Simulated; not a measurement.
All-electron atom: the einsteinium ion Es33+ in [Kr] 4d10 4f14 5s2 5p3 7f1 (not the ground configuration).

Method: scalar-relativistic Kohn-Sham, PBE, spin-polarised, spherical densities, finite nucleus; open shells are filled with parallel spins first (spin-orbit coupling, left out, can overturn this in heavy ions); Fermi nuclear charge, rms radius 5.85 fm (estimated from 0.836 A^(1/3) + 0.57 fm); computed with a radial shooting solver on a logarithmic mesh with Libxc functionals.

Energy parts (eV):
total: -905416.21
kinetic: 1103130.04
electron-nucleus: -2255970.42
Hartree: 260961.36
exchange-correlation: -13537.19

Orbitals (lengths in bohr, moments of r in powers of bohr; r(max) is where P^2 peaks):
| orbital | occ. | eigenvalue (eV) | <1/r> | r(max) |
|---|---|---|---|---|
| 1s up | 1 | -140050.8 | 140.8 | 0.007065 |
| 1s down | 1 | -140049.6 | 140.8 | 0.007065 |
| 2s up | 1 | -27803.10 | 33.26 | 0.04297 |
| 2s down | 1 | -27802.43 | 33.26 | 0.04297 |
| 2p up | 3 | -22658.82 | 26.57 | 0.03756 |
| 2p down | 3 | -22657.82 | 26.57 | 0.03756 |
| 3s up | 1 | -7940.941 | 12.18 | 0.1222 |
| 3s down | 1 | -7940.029 | 12.18 | 0.1222 |
| 3p up | 3 | -6534.918 | 10.33 | 0.1268 |
| 3p down | 3 | -6533.938 | 10.33 | 0.1268 |
| 3d up | 5 | -5452.854 | 9.494 | 0.1040 |
| 3d down | 5 | -5451.922 | 9.494 | 0.1040 |
| 4s up | 1 | -2830.066 | 5.381 | 0.2701 |
| 4s down | 1 | -2828.623 | 5.381 | 0.2701 |
| 4p up | 3 | -2366.996 | 4.651 | 0.2917 |
| 4p down | 3 | -2365.410 | 4.653 | 0.2917 |
| 4d up | 5 | -1951.405 | 4.216 | 0.2932 |
| 4d down | 5 | -1949.600 | 4.220 | 0.2932 |
| 4f up | 7 | -1532.707 | 3.900 | 0.2493 |
| 4f down | 7 | -1530.855 | 3.905 | 0.2492 |
| 5s up | 1 | -1338.095 | 2.679 | 0.5331 |
| 5s down | 1 | -1329.788 | 2.688 | 0.5318 |
| 5p up | 3 | -1167.695 | 2.378 | 0.5834 |
| 5p down | 0 | -1158.892 | 2.380 | 0.5825 |
| 7f up | 1 | -382.4657 | 0.8636 | 1.787 |

The highest occupied level is 7f up at -382.47 eV. The configuration is held as typed, so some empty levels lie below it. The spin density at the nucleus is -155.8 e/bohr^3 (1s -69.5, 2s 23.5, 3s 23.9, 4s 5.1, 5s -138.7). The density falls to 0.001 e/bohr^3 at r = 2.63 bohr. The electron density at the nucleus is 1.256e+07 e/bohr^3 (large components only). Summed over all electrons, <r^2> = 8.568 bohr^2, which gives a Langevin (diamagnetic) susceptibility term of -6.79 x 10^-6 cm^3/mol.

Run time: the run behind this took 0.26 s of wall time on one thread (processor not recorded).
